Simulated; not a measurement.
The numbers below are computed, except where a source is named.
Question: All-electron atom: Hs4+ in [Rn] 5f14 6d4. Code: a radial shooting solver on a logarithmic mesh with Libxc functionals. Model: scalar-relativistic Kohn-Sham, SCAN, spin-polarised, spherical densities, finite nucleus; open shells are filled with parallel spins first (spin-orbit coupling, left out, can overturn this in heavy ions); meta-GGA in the generalised Kohn-Sham scheme; Fermi nuclear charge, rms radius 5.97 fm (estimated from 0.836 A^(1/3) + 0.57 fm). Some entries of the table are withheld. Estimate them.

orbital,occ.,eigenvalue (hartree),<r^2> (bohr^2),r(max) (bohr)
1s up,1,-6406.779,0.0001598,0.005801
1s down,1,-6406.779,0.0001598,0.005801
2s up,1,-1283.977,0.002332,0.03680
2s down,1,-1283.974,0.002332,0.03680
2p up,3,-989.4431,0.002340,0.03346
2p down,3,-989.4393,0.002340,0.03346
3s up,1,-342.2315,0.01509,0.1059
3s down,1,-342.2302,0.01509,0.1059
3p up,3,-263.0018,0.01763,0.1132
3p down,3,-263.0000,0.01763,0.1132
3d up,5,-210.9159,0.01499,0.09365
3d down,5,-210.9127,0.01499,0.09365
4s up,1,-97.00773,0.06766,0.2348
4s down,1,-97.00219,0.06766,0.2348
4p up,3,-71.28394,0.08378,0.2594
4p down,3,-71.27997,0.08378,0.2594
4d up,5,-51.35236,0.09050,0.2621
4d down,5,-51.34743,0.09049,0.2621
4f up,7,-32.32787,0.08295,0.2222
4f down,7,-32.32270,0.08294,0.2222
5s up,1,-25.26302,0.2664,0.4710
5s down,1,-25.24629,0.2666,0.4709
5p up,3,-16.84546,0.3510,0.5351
5p down,3,-16.83374,0.3511,0.5353
5d up,5,-9.71081,0.4576,0.5895
5d down,5,-9.70116,0.4567,0.5899
6s up,1,(1),1.187,0.9571
6s down,1,(2),1.170,0.9548
6p up,3,-3.34281,1.843,1.163
6p down,3,-3.23658,1.811,1.155
5f up,7,(3),0.7529,0.6679
5f down,7,(4),0.7392,0.6673
6d up,4,-1.68705,3.428,1.507

Answer: 
(1) 6s up eigenvalue (hartree): -5.42733
(2) 6s down eigenvalue (hartree): -5.35877
(3) 5f up eigenvalue (hartree): -3.17747
(4) 5f down eigenvalue (hartree): -3.15449

Run time: the run behind this took 0.32 s on one thread (processor not recorded).
